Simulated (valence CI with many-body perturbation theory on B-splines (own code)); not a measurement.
Questions on Fl⁸³⁺

Method: relativistic CI+MBPT: three valence electrons over a frozen Dirac-Fock core [Ar] 3d10, a basis of 11 s, 11 p, 9 d, 7 f, 5 g, 2 h, 1 i functions for each j, with the one-electron correlation potential Σ1, the two-electron term Σ2, the three-electron term Σ3, Breit, model QED; selected CI, second order for the rest (own B-spline code, finite nucleus).

No measured spectrum was set against this ion. As an estimate, large intervals hold to a few tenths of a per cent, small ones and those within an open d or f shell to about a per cent. The start configuration was taken from a lighter ion of the sequence.

Levels are named by their leading jj configuration (3d3/2^4 stands for four electrons in 3d with j = 3/2), which in mixed levels can hold well under half, so a name can repeat and another be missing.

Rates and lifetimes use the calculated energies. Strong lines usually hold to 10 to 20 %, long lifetimes can be off by a factor of two.

(1) What is the ground level?

(2) What is the ionisation energy?

(3) What are the static dipole polarisabilities of the lowest levels?

(4) Among levels below 226.80 Ry, which E1 lines absorb most strongly from the ground level?

(5) Where does the other parity begin?

Results:

(1) (4s^2 4p1/2) J=1/2, composition 100 % 4s2 4p 2P°, g = 0.642.

(2) 8203 eV.

(3) (4s^2 4p1/2) J=1/2 0.00233 bohr³, of which the core gives 0.000250.

(4) to (4s^2 4d3/2) J=3/2 at 0.8915 nm, f = 1.30; to (4s 4p1/2 4p3/2) J=3/2 at 0.9548 nm, f = 0.708; to (4s 4p1/2 4p3/2) J=1/2 at 0.9525 nm, f = 0.596.

(5) At (4s 4p1/2^2) J=1/2, 15.85 Ry.

Timing: the run behind this took 83 s (wall time) on one thread of Intel Xeon 6975P-C (Granite Rapids). The host was shared with other jobs.
